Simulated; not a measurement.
Results of a calculation; reference values are marked as such.
Hs, configuration [Rn] 5f14 6d7 7s1 (not the ground configuration). Level of theory: scalar-relativistic Kohn-Sham, LDA (Slater exchange, Perdew-Wang correlation), spin-polarised, spherical densities, finite nucleus; open shells are filled with parallel spins first (spin-orbit coupling, left out, can overturn this in heavy ions); Fermi nuclear charge, rms radius 5.97 fm (estimated from 0.836 A^(1/3) + 0.57 fm) (a radial shooting solver on a logarithmic mesh with Libxc functionals).

X-ray form factor f0, the Fourier transform of the density (f0(0) = 108):

| sin(theta)/lambda (1/angstrom) | f0 (electrons) |
|---|---|
| 0.05 | 106.551 |
| 0.1 | 102.788 |
| 0.15 | 97.856 |
| 0.2 | 92.621 |
| 0.25 | 87.495 |
| 0.3 | 82.627 |
| 0.4 | 73.807 |
| 0.5 | 66.241 |
| 0.6 | 59.841 |
| 0.8 | 49.882 |
| 1 | 42.677 |
| 1.25 | 36.137 |
| 1.5 | 31.144 |
| 2 | 23.310 |

Time and hardware: the run behind this took 0.48 s of wall time on one thread (processor not recorded).
